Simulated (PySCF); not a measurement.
PySCF was given this input:
```python
from pyscf import gto, scf, mcscf
import numpy

mol = gto.M(
    atom='''
Se    0.000000    0.000000   -1.547709
Cl    0.000000    0.000000    1.407008
''',
    basis='cc-pvdz',
    charge=0,
    spin=1,
    verbose=4,
)

mf = scf.ROHF(mol)
mf.kernel()
mc = mcscf.CASSCF(mf, 5, 3)
mc.fix_spin_(ss=0.75)
mc = mc.newton()
mc.kernel()
occ = numpy.linalg.eigvalsh(mc.fcisolver.make_rdm1(mc.ci, mc.ncas, mc.nelecas))[::-1]
ss = mc.fcisolver.spin_square(mc.ci, mc.ncas, mc.nelecas)[0]
print('natural occupations', occ.round(4), ' <S^2>', round(ss, 4))
```

### Question
What does this run give for the natural occupations of the active orbitals, nuclear repulsion energy, SCF-reference dipole moment?

### Answer

The natural occupations of the active orbitals is 1.63, 1.00, 0.36, 0.00, 0.00 and the nuclear repulsion energy is 103.5173 Eh. The SCF-reference dipole moment comes out as 4.10 D.

The Se–Cl bond is stretched here to 1.4 times its GFN2-xTB length, so the occupations aren't those of the relaxed radical. They belong to the state on which the CASSCF converged, and the dipole moment to that of the ROHF; neither state is shown to be the lowest.
